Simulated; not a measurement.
Calculated with an electronic-structure code (gas phase, PBE0-D4/def2-TZVP geometries, no zero-point term in ΔE). CCSD(T)/CBS is the MP2 limit (def2-TZVPP, def2-QZVPP) plus CCSD(T) − MP2 in def2-TZVPP, frozen cores. This one scheme is used for every species. Functionals use def2-TZVPP. B3LYP here is the variant with VWN-RPA as its local correlation; programs differ in this. HSE06 is defined as in plane-wave codes. For Br, Mg outer-core shells are correlated without core-valence functions, which leaves a few kJ/mol of doubt a bond. Scalar relativity is left out up to krypton. One conformer a species, not always the lowest.

Consider the ligand exchange at a Mg–C bond: `C[O][Mg][CH3]` + HBr → `C[O][Mg][Br]` + CH₄.

Task: Is it downhill or uphill in electronic energy at CCSD(T)/CBS, and by how much? (Estimate.)

Result: The calculation gave: Downhill: ΔE = -53.2 kcal/mol.

Task: What do these levels give: r2SCAN-D4, B3LYP-D4, HSE06-D4, BHLYP-D4, PBE-QIDH, BLYP, r2SCAN, B3LYP, BHLYP, LC-ωPBE, SCS-MP2/def2-TZVPP, CCSD/CBS(def2)? (An estimate is asked.)

Result: the program gave: r2SCAN-D4 -55.2, B3LYP-D4 -53.5, HSE06-D4 -53.7, BHLYP-D4 -57.0, PBE-QIDH -55.5, BLYP -51.4, r2SCAN -55.2, B3LYP -53.7, BHLYP -56.9, LC-ωPBE -54.5, SCS-MP2/def2-TZVPP -54.3, CCSD/CBS(def2) -54.2 kcal/mol.

Largest T1 diagnostic among the species: 0.010.

From PBE to PBE0 (25 % exact exchange), in def2-TZVPP and without D4, ΔE moves by −2.9 kcal/mol. In def2-TZVPP, CCSD(T) changes the Hartree–Fock value by +8.9 kcal/mol (the triples alone add +1.0 kcal/mol) and MP2 changes it by +7.6 kcal/mol.

Wall times of runs on species here (2 to 10 atoms): LC-wPBE/def2-TZVPP single point, 0.55 s; B3LYP-D4/def2-TZVPP single point (4 runs), 0.4 to 5.5 s each; PBE0-D4/def2-TZVP relaxation (4 runs), 0.85 to 29 s each; PBE0-D4/def2-TZVP vibrational analysis (4 runs), 1.7 s to 2.4 min each. They ran on 2 threads of AMD EPYC 7R13 (where recorded). Some hosts were shared, so the times are rough. The program was a development build.
